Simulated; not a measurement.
Question: Numerical settings for the nobelium ion No2+, [Rn] 5f14. Method: scalar-relativistic Kohn-Sham, r2SCAN, spin-polarised, spherical densities, finite nucleus; meta-GGA in the generalised Kohn-Sham scheme; Fermi nuclear charge, rms radius 5.9 fm (estimated from 0.836 A^(1/3) + 0.57 fm); computed with a radial shooting solver on a logarithmic mesh with Libxc functionals. The defaults (mesh step 0.008 in ln r, mesh end at 40 bohr or more with all orbitals vanishing there, Anderson mixing 0.5 over 9 steps, residual threshold near 1e-9 with the energy settled to 1e-9 hartree or 1e-11 of itself, here a cap of 85 iterations) give E = -36545.389 hartree and 5f at -20.958 eV in 13 iterations. Run on one thread of a shared host, so times are rough (Intel(R) Xeon(R) Platinum 8488C): 0.38 s of CPU time, 0.38 s wall, 13 iterations on 2299 mesh points. One setting is changed at a time: mesh step in ln r 0.02; mesh step in ln r 0.012; mesh step in ln r 0.005; mesh end (bohr) 400; mesh end (bohr) 20; residual threshold 1e-05; residual threshold 0.01; mixing 1; linear mixing, mixing 0.05; linear mixing, mixing 0.8; mixing history 2; iteration cap 3. Which runs fail to converge, and which converge to a wrong energy?

Answer: Not converged within the cap: linear mixing, mixing 0.05; linear mixing, mixing 0.8; iteration cap 3. No run marked as converged misses the energy by more than 1 mhartree.
